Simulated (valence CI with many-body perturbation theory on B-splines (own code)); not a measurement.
**E1 line list for Db²⁺**

Level of theory: valence CI with perturbative core correlation (CI+MBPT): three valence electrons over a frozen Dirac-Fock core [Rn] 5f14, radial functions for each j: 7 s, 7 p, 8 d, 6 f, 4 g, 1 h, with the one-electron correlation potential Σ1 (screened to all orders), the two-electron term Σ2, the three-electron term Σ3, Breit, model QED; selected single and double excitations, second order for the rest, scaled by the run's own slope (own B-spline code, finite nucleus).

No measured spectrum was set against this ion. As an estimate, terms of the open shell hold to 2 to 4 % of their energy, and close levels can change places; different configurations can be misplaced against each other by 1,000 to 8,000 cm⁻¹.

Lines 1 to 50 of 575 in falling wavelength, among levels below 137953 cm⁻¹, chosen from the strongest by gf and those to the six lowest levels. Wavelengths and rates use the calculated energies, so an error of 2000 cm⁻¹ moves a line at 1858 nm by 37 % and its rate by three times that or more. Electric multipoles are in the length gauge, E1 and E2 with the static RPA response of the core. Weak lines are less certain than strong ones. Lines between different terms over intervals too small for the method are left out, as are lines whose strength nearly cancels. Where a level lies close to another of its J and parity, the split of strength between their lines is uncertain. The highest levels of a list are the least certain.

Levels are named by their leading jj configuration (3d3/2^4 stands for four electrons in 3d with j = 3/2), which in mixed levels can hold well under half, so a name can repeat and another be missing. Letters in brackets count levels of one name in rising energy.

| λ vac (nm) | Upper | Lower | A (s⁻¹) | S (a.u.) |
| --- | --- | --- | --- | --- |
| 1858 | (6d3/2 6d5/2 8p1/2) J=7/2 | (6d3/2 6d5/2 7d3/2) J=9/2 [a] | 1.32e+06 | 3.34e+01 |
| 1530 | (6d3/2^2 8p1/2) J=5/2 | (6d3/2^2 7d3/2) J=7/2 | 6.13e+06 | 6.50e+01 |
| 1512 | (6d3/2 7s 8p1/2) J=5/2 | (6d3/2 7s 7d3/2) J=7/2 | 3.54e+06 | 3.63e+01 |
| 1446 | (6d3/2 7s 8p1/2) J=3/2 [a] | (6d3/2 7s 7d3/2) J=5/2 [a] | 5.12e+06 | 3.05e+01 |
| 1009 | (6d3/2^2 8p3/2) J=5/2 | (6d5/2 7s 8s) J=7/2 [b] | 6.18e+06 | 1.88e+01 |
| 982.1 | (6d3/2 6f7/2 7s) J=9/2 [b] | (6d3/2 7s 7d5/2) J=9/2 | 2.54e+06 | 1.19e+01 |
| 977.2 | (6d3/2 6d5/2 8p1/2) J=5/2 | (6d3/2 7s 7d5/2) J=7/2 | 7.41e+06 | 2.05e+01 |
| 972.6 | (6d3/2^2 6f7/2) J=7/2 | (6d3/2^2 7d5/2) J=5/2 [a] | 4.09e+06 | 1.49e+01 |
| 972.2 | (6d3/2^2 8p3/2) J=5/2 | (6d5/2 7s 8s) J=7/2 [a] | 5.42e+06 | 1.47e+01 |
| 972.1 | (6d3/2 7s 8p3/2) J=7/2 | (6d3/2 7s 7d5/2) J=9/2 | 1.38e+07 | 5.02e+01 |
| 962.9 | (6d3/2^2 8p3/2) J=7/2 | (6d3/2^2 7d5/2) J=9/2 | 2.03e+07 | 7.16e+01 |
| 925.2 | (6d3/2 6f7/2 7s) J=7/2 | (6d5/2 7s 8s) J=5/2 [b] | 3.99e+06 | 1.25e+01 |
| 919.5 | (6d3/2^2 6f5/2) J=7/2 | (6d3/2^2 7d5/2) J=9/2 | 3.90e+06 | 1.20e+01 |
| 917.9 | (6d3/2 6d5/2 8p1/2) J=7/2 | (6d3/2 7s 7d5/2) J=5/2 [a] | 3.53e+06 | 1.08e+01 |
| 904.5 | (6d3/2 7s 8p3/2) J=3/2 | (6d3/2 7s 7d5/2) J=5/2 [a] | 8.28e+06 | 1.21e+01 |
| 901.7 | (6d3/2 7s 8p3/2) J=7/2 | (6d3/2 6d5/2 8s) J=9/2 | 7.31e+06 | 2.11e+01 |
| 874.8 | (6d3/2^2 6f7/2) J=9/2 | (6d5/2 7s 8s) J=7/2 [b] | 1.18e+07 | 3.89e+01 |
| 855.9 | (6d3/2 6f7/2 7s) J=9/2 [a] | (6d3/2 7s 7d5/2) J=7/2 | 8.21e+06 | 2.54e+01 |
| 847.0 | (6d3/2^2 6f7/2) J=9/2 | (6d5/2 7s 8s) J=7/2 [a] | 1.09e+07 | 3.28e+01 |
| 843.4 | (6d3/2^2 6f5/2) J=5/2 | (6d3/2 7s 7d3/2) J=3/2 [c] | 6.38e+06 | 1.13e+01 |
| 843.3 | (6d3/2 6f7/2 7s) J=9/2 [b] | (6d3/2 7s 7d5/2) J=7/2 | 1.27e+07 | 3.76e+01 |
| 835.6 | (6d3/2^2 6f7/2) J=11/2 | (6d3/2^2 7d5/2) J=9/2 | 3.74e+07 | 1.29e+02 |
| 826.3 | (6d3/2 6f7/2 7s) J=7/2 | (6d3/2 7s 7d5/2) J=5/2 [a] | 7.56e+06 | 1.68e+01 |
| 818.3 | (6d3/2^2 6f7/2) J=9/2 | (6d3/2^2 7d5/2) J=9/2 | 3.88e+06 | 1.05e+01 |
| 804.3 | (6d3/2^2 6f5/2) J=5/2 | (6d3/2 7s 7d3/2) J=3/2 [b] | 6.66e+06 | 1.03e+01 |
| 786.9 | (6d3/2^2 8p3/2) J=5/2 | (6d3/2 7p1/2 7p3/2) J=7/2 | 7.93e+06 | 1.14e+01 |
| 783.5 | (6d3/2^2 6f7/2) J=7/2 | (6d3/2 6d5/2 8s) J=5/2 [a] | 9.31e+06 | 1.77e+01 |
| 783.3 | (6d3/2 6f5/2 7s) J=5/2 [b] | (6d3/2^2 7d3/2) J=3/2 [a] | 9.65e+06 | 1.37e+01 |
| 776.2 | (6d3/2^2 6f5/2) J=7/2 | (6d3/2 7p1/2 7p3/2) J=7/2 | 5.59e+06 | 1.03e+01 |
| 771.1 | (6d3/2 6d5/2 8p1/2) J=7/2 | (6d5/2 7s 8s) J=5/2 [a] | 5.20e+06 | 9.42e+00 |
| 763.2 | (6d3/2 6f7/2 7s) J=7/2 | (6d3/2^2 7d5/2) J=5/2 [a] | 9.65e+06 | 1.69e+01 |
| 760.5 | (6d3/2^2 6f7/2) J=7/2 | (6d3/2 6d5/2 8s) J=7/2 [a] | 5.46e+06 | 9.48e+00 |
| 743.2 | (6d3/2^2 8p3/2) J=7/2 | (6d3/2^2 7d3/2) J=5/2 | 1.01e+07 | 1.63e+01 |
| 737.0 | (6d3/2 6f5/2 7s) J=3/2 | (6d3/2 7s 7d5/2) J=1/2 [a] | 1.32e+07 | 1.04e+01 |
| 734.1 | (6d3/2 6f7/2 7s) J=9/2 [a] | (6d3/2 7s 7d3/2) J=7/2 | 2.69e+07 | 5.25e+01 |
| 727.5 | (6d3/2 6d5/2 8p1/2) J=7/2 | (6d3/2 7s 7d3/2) J=5/2 [a] | 6.37e+06 | 9.68e+00 |
| 724.8 | (6d3/2 6f7/2 7s) J=9/2 [b] | (6d3/2 7s 7d3/2) J=7/2 | 9.36e+06 | 1.76e+01 |
| 721.8 | (6d3/2 6f5/2 7s) J=5/2 [c] | (6d3/2 7p1/2 7p3/2) J=3/2 [b] | 1.47e+07 | 1.64e+01 |
| 720.4 | (6d3/2^2 6f5/2) J=9/2 | (6d3/2^2 7d3/2) J=7/2 | 5.21e+07 | 9.60e+01 |
| 717.1 | (6d3/2^2 6f5/2) J=7/2 | (6d3/2^2 7d3/2) J=5/2 | 1.63e+07 | 2.38e+01 |
| 706.8 | (6d3/2^2 6f7/2) J=3/2 | (6d3/2^2 7d5/2) J=1/2 | 1.26e+07 | 8.80e+00 |
| 706.0 | (6d3/2 7s 8p1/2) J=5/2 | (6d3/2 7s 8s) J=3/2 [b] | 1.29e+07 | 1.34e+01 |
| 704.4 | (6d3/2 6f5/2 7s) J=7/2 | (6d3/2 7s 7d3/2) J=5/2 [a] | 2.95e+07 | 4.07e+01 |
| 702.8 | (6d3/2^2 6f7/2) J=9/2 | (6d3/2 7p1/2 7p3/2) J=7/2 | 8.84e+06 | 1.51e+01 |
| 695.5 | (6d3/2 6d5/2 8p1/2) J=7/2 | (6d3/2 6d5/2 8s) J=5/2 [a] | 8.74e+06 | 1.16e+01 |
| 694.9 | (6d3/2^2 6f5/2) J=7/2 | (6d3/2^2 7d3/2) J=7/2 | 1.15e+07 | 1.53e+01 |
| 688.7 | (6d3/2^2 8p1/2) J=5/2 | (6d3/2^2 8s) J=5/2 | 2.72e+07 | 2.64e+01 |
| 686.9 | (6d3/2^2 8p3/2) J=7/2 | (6d3/2 7p1/2 7p3/2) J=5/2 | 8.60e+06 | 1.10e+01 |
| 682.3 | (6d3/2 6d5/2 8p1/2) J=5/2 | (6d3/2 6d5/2 8s) J=5/2 [a] | 1.22e+07 | 1.15e+01 |
| 680.0 | (6d3/2^2 8p1/2) J=5/2 | (6d3/2^2 8s) J=3/2 | 3.18e+07 | 2.96e+01 |

The calculation behind this took 2.4 min (wall time) on one thread of Intel Xeon at 2.3 GHz. The host was shared with other jobs, which can slow a run.
